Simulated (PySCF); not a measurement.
Family: boranes of cluster implantation. All species are isolated molecules in the gas phase. Each species was relaxed from one start; no search for lower structures was made at this level.

Computed with PySCF 2.14.0 with PBE-D3(BJ)/def2-SVP // B3LYP-D3(BJ)/def2-SVP. All candidates: neutral, multiplicity 1. Excitations are Tamm–Dancoff values on a coarser integration grid. The basis has no diffuse functions, so Rydberg states are missing or too high.

```yaml
HOMO–LUMO gap: 6.55 eV
T1 excitation (TDA): 6.40 eV
LUMO: -1.21 eV
```

### Question
Identify which member has these values.
(A) ortho-carborane
(B) decaborane(14), B10H14
(C) diborane(6), B2H6

### Answer
A, ortho-carborane. The others give diborane(6), B2H6: 5.75 eV, 5.43 eV, -1.99 eV; decaborane(14), B10H14: 4.00 eV, 3.74 eV, -3.57 eV
